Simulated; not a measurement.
Input (PBE0/STO-3G):

Input:
```yaml
crystal:
  periodic: [false, false, false]
  atoms:
    - {symbol: B, position_ang: [0.00000000, 0.00000000, 0.00000000]}
    - {symbol: H, position_ang: [0.00000000, 0.00000000, 1.17438077]}
    - {symbol: H, position_ang: [-0.00000000, -0.00000000, -1.17438077]}
basis:
  gaussian:
    orbitals: STO-3G
hamiltonian:
  xc: {name: PBE0}
total_charge: 1
```

End of the output:

```
integrals: 0.00 GiB planned
84 factors; integrals over basis functions are off by at most 8.4e-6 eV
mean field: 0.04 GiB planned
mean field evaluation 1: about -687.8026 eV, gradient 6.4e0 eV
mean field evaluation 2: about -687.9319 eV, gradient 1.9e0 eV
mean field evaluation 4: about -687.9461 eV, gradient 8.9e-2 eV
mean field evaluation 8: about -687.9199 eV, gradient 1.1e-6 eV
mean field -687.91994373 eV, -25.2805916433 hartree, gradient 1.1e-6 eV, S^2 0.000000; 0 other end points of the search recorded, 0 dependent functions left out
reference -687.91995404 eV, -25.2805920220 hartree; 3, 3 occupied and 4, 4 virtual orbitals, 84 factors
Total energy: -687.91995404 eV, -25.2805920220 hartree
```
